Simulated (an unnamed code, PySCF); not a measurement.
This unnamed-code input computes a CCSD(T)/cc-pVDZ energy:

Unnamed-code input:
```yaml
crystal:
  periodic: [false, false, false]
  atoms:
    - {symbol: C, position_ang: [-1.57134258, -0.10320247, 0.09732003]}
    - {symbol: C, position_ang: [-0.29556389, -0.64765176, -0.47487173]}
    - {symbol: C, position_ang: [0.93663436, -0.10155905, -0.18602622]}
    - {symbol: O, position_ang: [1.23429987, 0.88461565, 0.55435240]}
    - {symbol: H, position_ang: [-2.12889433, -0.82710984, 0.71594699]}
    - {symbol: H, position_ang: [-1.32489634, 0.74824106, 0.73774572]}
    - {symbol: H, position_ang: [-2.28544814, 0.25575555, -0.66347399]}
    - {symbol: H, position_ang: [-0.33558096, -1.50429711, -1.14280908]}
    - {symbol: H, position_ang: [1.78205344, -0.63503520, -0.70076135]}
basis:
  gaussian:
    orbitals: cc-pVDZ
total_charge: -1
magnetization: {spin_polarized: false}
correlation: {method: ccsd_t, electrons: outside_noble_gas}
```

Task: Write an input for the same energy in PySCF and say what it gives.

Result: 
```python
from pyscf import gto, scf, mp, cc as ccmod

mol = gto.M(
    atom='''
    C    -1.57134258   -0.10320247    0.09732003
    C    -0.29556389   -0.64765176   -0.47487173
    C     0.93663436   -0.10155905   -0.18602622
    O     1.23429987    0.88461565    0.55435240
    H    -2.12889433   -0.82710984    0.71594699
    H    -1.32489634    0.74824106    0.73774572
    H    -2.28544814    0.25575555   -0.66347399
    H    -0.33558096   -1.50429711   -1.14280908
    H     1.78205344   -0.63503520   -0.70076135
    ''',
    basis='cc-pvdz',
    charge=-1,
    spin=0,
    verbose=4,
)

mf = scf.RHF(mol)
mf.conv_tol = 1e-10
mf.max_cycle = 100
mf.kernel()
mp2 = mp.MP2(mf, frozen=4).run()
cc = ccmod.CCSD(mf, frozen=4)
cc.max_cycle = 100
cc.kernel()
et = cc.ccsd_t()
print(f'E(CCSD(T)) = {cc.e_tot + et:.9f}')
```
It gives -192.00478 Eh, and the unnamed code -192.00478 Eh, a difference of 0.00 mEh.

It need not be the lowest isomer of its formula. Whether it binds its extra electron was not tested at this geometry.
